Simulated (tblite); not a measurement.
Parent: `[CH2:1]=[C:2]=[CH:3][C@@H:4]([CH2:5][F:6])[CH2:7][CH2:8][CH3:9]` with C2–C3–C4–C5 117°, C3–C4–C5–F6 64°, C3–C4–C7–C8 166°, C4–C7–C8–C9 -176°, C8H13F.

Computed geometry: GFN2-xTB, gas phase. One conformer each, not checked by frequencies here.

| coordinate of the parent | value |
| --- | --- |
| C1=C2 | 1.294 Å |
| C2=C3 | 1.296 Å |
| C3–C4 | 1.509 Å |
| C4–C5 | 1.531 Å |
| C5–F6 | 1.374 Å |
| C4–C7 | 1.535 Å |
| C7–C8 | 1.527 Å |
| C8–C9 | 1.524 Å |
| C1–C2–C3 | 178.9° |
| C2–C3–C4 | 123.8° |
| C3–C4–C5 | 109.1° |
| C3–C4–C7 | 109.9° |
| C5–C4–C7 | 111.9° |
| C4–C5–F6 | 111.0° |
| C4–C7–C8 | 113.4° |
| C7–C8–C9 | 111.2° |

Task: How does the shared frame change in `[CH2:1]=[C:2]=[CH:3][C@@H:4]([CH2:5][CH3:6])[CH2:7][F:8]` with C2–C3–C4–C5 123°, C3–C4–C5–C6 -63°, C3–C4–C7–F8 -63°, C7H11F? Atoms pair as C1 = C1, C2 = C2, C3 = C3, C4 = C4, C5 = C7, F6 = F8, C7 = C5, C8 = C6 (parent first).

Result: 
| parent | relative | value in the relative | change |
| --- | --- | --- | --- |
| C1=C2 | C1=C2 | 1.294 Å | 0.000 |
| C2=C3 | C2=C3 | 1.296 Å | 0.000 |
| C3–C4 | C3–C4 | 1.508 Å | -0.001 |
| C4–C5 | C4–C7 | 1.532 Å | +0.001 |
| C5–F6 | C7–F8 | 1.374 Å | 0.000 |
| C4–C7 | C4–C5 | 1.534 Å | -0.001 |
| C7–C8 | C5–C6 | 1.523 Å | -0.004 |
| C1–C2–C3 | C1–C2–C3 | 179.3° | +0.4 |
| C2–C3–C4 | C2–C3–C4 | 124.1° | +0.3 |
| C3–C4–C5 | C3–C4–C7 | 109.4° | +0.3 |
| C3–C4–C7 | C3–C4–C5 | 110.8° | +0.9 |
| C5–C4–C7 | C7–C4–C5 | 110.7° | -1.2 |
| C4–C5–F6 | C4–C7–F8 | 111.1° | +0.1 |
| C4–C7–C8 | C4–C5–C6 | 111.9° | -1.5 |

Of the parent's bonds, C7–C8 changes most (-0.004 Å). Point group C1 → C1.

Task: How does the shared frame change in `[CH2:1]=[C:2]=[CH:3][C@H:4]([CH2:5][F:6])[CH2:7][CH2:8][SiH3:9]` with C2–C3–C4–C5 -121°, C3–C4–C5–F6 -63°, C3–C4–C7–C8 -168°, C4–C7–C8–Si9 177°, C7H13FSi? Atoms pair as C1 = C1, C2 = C2, C3 = C3, C4 = C4, C5 = C5, F6 = F6, C7 = C7, C8 = C8 (parent first).

Result: 
```json
{"parent": "C1=C2", "relative": "C1=C2", "value in the relative": "1.294 Å", "change": "0.000"}
{"parent": "C2=C3", "relative": "C2=C3", "value in the relative": "1.296 Å", "change": "0.000"}
{"parent": "C3–C4", "relative": "C3–C4", "value in the relative": "1.509 Å", "change": "0.000"}
{"parent": "C4–C5", "relative": "C4–C5", "value in the relative": "1.530 Å", "change": "-0.001"}
{"parent": "C5–F6", "relative": "C5–F6", "value in the relative": "1.374 Å", "change": "0.000"}
{"parent": "C4–C7", "relative": "C4–C7", "value in the relative": "1.538 Å", "change": "+0.003"}
{"parent": "C7–C8", "relative": "C7–C8", "value in the relative": "1.525 Å", "change": "-0.002"}
{"parent": "C1–C2–C3", "relative": "C1–C2–C3", "value in the relative": "179.1°", "change": "+0.2"}
{"parent": "C2–C3–C4", "relative": "C2–C3–C4", "value in the relative": "124.0°", "change": "+0.2"}
{"parent": "C3–C4–C5", "relative": "C3–C4–C5", "value in the relative": "109.3°", "change": "+0.2"}
{"parent": "C3–C4–C7", "relative": "C3–C4–C7", "value in the relative": "109.7°", "change": "-0.2"}
{"parent": "C5–C4–C7", "relative": "C5–C4–C7", "value in the relative": "111.8°", "change": "-0.1"}
{"parent": "C4–C5–F6", "relative": "C4–C5–F6", "value in the relative": "111.1°", "change": "+0.1"}
{"parent": "C4–C7–C8", "relative": "C4–C7–C8", "value in the relative": "113.5°", "change": "+0.1"}
```

No shared bond changes by more than 0.004 Å. Bonds of the relative outside the shared frame: C8–Si9 1.903 Å. Point group C1 → C1.

Task: How does the shared frame change in `[CH2:1]=[C:2]=[CH:3][C@H:4]([CH2:5][F:6])[SiH2:7][CH2:8][CH3:9]` with C2–C3–C4–C5 -127°, C3–C4–C5–F6 -69°, C3–C4–Si7–C8 -64°, C4–Si7–C8–C9 -176°, C7H13FSi? Atoms pair as C1 = C1, C2 = C2, C3 = C3, C4 = C4, C5 = C5, F6 = F6 (parent first).

Result: 
```tsv
parent	relative	value in the relative	change
C1=C2	C1=C2	1.295 Å	+0.001
C2=C3	C2=C3	1.297 Å	+0.001
C3–C4	C3–C4	1.502 Å	-0.007
C4–C5	C4–C5	1.520 Å	-0.011
C5–F6	C5–F6	1.377 Å	+0.003
C1–C2–C3	C1–C2–C3	178.8°	-0.1
C2–C3–C4	C2–C3–C4	124.3°	+0.5
C3–C4–C5	C3–C4–C5	110.3°	+1.2
C4–C5–F6	C4–C5–F6	110.9°	-0.1
```

Of the parent's bonds, C4–C5 changes most (-0.011 Å). Bonds of the relative outside the shared frame: C4–Si7 1.921, Si7–C8 1.899, C8–C9 1.523 Å. Point group C1 → C1.

Task: How does the shared frame change in `[CH2:1]=[C:2]=[CH:3][C@H:4]([CH2:5][F:6])[CH2:7][SiH2:8][CH3:9]` with C2–C3–C4–C5 -123°, C3–C4–C5–F6 164°, C3–C4–C7–Si8 178°, C4–C7–Si8–C9 164°, C7H13FSi? Atoms pair as C1 = C1, C2 = C2, C3 = C3, C4 = C4, C5 = C5, F6 = F6, C7 = C7 (parent first).

Result: 
```
  parent  relative  value in the relative  change
   C1=C2     C1=C2                1.294 Å   0.000
   C2=C3     C2=C3                1.296 Å   0.000
   C3–C4     C3–C4                1.509 Å   0.000
   C4–C5     C4–C5                1.526 Å  -0.005
   C5–F6     C5–F6                1.375 Å  +0.001
   C4–C7     C4–C7                1.529 Å  -0.006
C1–C2–C3  C1–C2–C3                 178.9°     0.0
C2–C3–C4  C2–C3–C4                 124.1°    +0.3
C3–C4–C5  C3–C4–C5                 108.6°    -0.5
C3–C4–C7  C3–C4–C7                 109.9°     0.0
C5–C4–C7  C5–C4–C7                 111.9°     0.0
C4–C5–F6  C4–C5–F6                 110.7°    -0.3
```

Of the parent's bonds, C4–C5 and C4–C7 change most and about equally (-0.006 to -0.005 Å). Bonds of the relative outside the shared frame: C7–Si8 1.912, Si8–C9 1.900 Å. Point group C1 → C1.

Task: How does the shared frame change in `[CH2:1]=[C:2]=[CH:3][C@H:4](/[CH:5]=[CH:6]\[CH3:7])[CH2:8][F:9]` with C2–C3–C4–C5 -120°, C3–C4–C5–C6 102°, C3–C4–C8–F9 60°, C8H11F? Atoms pair as C1 = C1, C2 = C2, C3 = C3, C4 = C4, C5 = C8, F6 = F9, C7 = C5, C8 = C6, C9 = C7 (parent first).

Result: 
```csv
parent,relative,value in the relative,change
C1=C2,C1=C2,1.294 Å,0.000
C2=C3,C2=C3,1.295 Å,-0.001
C3–C4,C3–C4,1.513 Å,+0.004
C4–C5,C4–C8,1.533 Å,+0.002
C5–F6,C8–F9,1.373 Å,-0.001
C4–C7,C4–C5,1.504 Å,-0.031
C7–C8,C5=C6,1.324 Å,-0.203
C8–C9,C6–C7,1.494 Å,-0.030
C1–C2–C3,C1–C2–C3,178.8°,-0.1
C2–C3–C4,C2–C3–C4,123.7°,-0.1
C3–C4–C5,C3–C4–C8,109.9°,+0.8
C3–C4–C7,C3–C4–C5,109.0°,-0.9
C5–C4–C7,C8–C4–C5,110.3°,-1.6
C4–C5–F6,C4–C8–F9,111.3°,+0.3
C4–C7–C8,C4–C5–C6,126.6°,+13.2
C7–C8–C9,C5–C6–C7,127.1°,+15.9
```

Of the parent's bonds, C7–C8 changes most (-0.203 Å). Point group C1 → C1.

Time and hardware: 6 timed runs behind this (GFN2-xTB geometry optimisation; inputs of 19 to 22 atoms) needed 0.38 to 2.6 s of wall time each (median 0.83 s), on one thread of Arm Neoverse N1 or Arm Neoverse V2. The hosts were shared with other jobs, which can slow a run.
